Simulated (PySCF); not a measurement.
Constitutional isomers with formula CH5BSi. Gas-phase values, no solvent. One relaxed conformer stands for each flexible species; it need not be the lowest. Strings in code marks are SMILES. All members: neutral, multiplicity 1. Level: r2SCAN-D4/def2-TZVP (PySCF). Delta-SCF ions had no search for a lower state.  The removal energy is E(N − 1 electrons) − E(N electrons) at the parent's geometry; ε(HOMO) is measured against the vacuum level.

| species | −ε(HOMO) (eV) | vertical ionisation energy (Delta-SCF) (eV) |
|---|---|---|
| `B=[SiH]C` | 4.74 | 7.45 |
| `CB=[SiH2]` | 4.95 | 7.61 |
| `C=B[SiH3]` | 5.88 | 8.84 |
| `B1C[SiH2]1` | 6.11 | 9.02 |
| `B[SiH]=C` (H–B–Si–C torsion 0°) | 6.18 | withheld |
| `B=C[SiH3]` | 6.20 | 9.15 |

Task: Fit vertical ionisation energy (Delta-SCF) = a + b·x to the 5 complete rows by least squares, with x = −ε(HOMO) in eV. Give a, b and the rms residual, and predict the withheld value.

Result: Means of the 5 rows: x̄ = 5.576, ȳ = 8.414 eV. Σ(x − x̄)² = 1.8577 and Σ(x − x̄)(y − ȳ) = 2.2216, so b = 1.196 and a = ȳ − b·x̄ = 1.745 eV. The rms residual is 0.043 eV. At x = 6.18 the line gives 9.14 eV. The run for `B[SiH]=C` (H–B–Si–C torsion 0°) gave 8.82 eV, so the line is off by 0.32 eV, more than twice the rms residual.

Codes: PySCF.
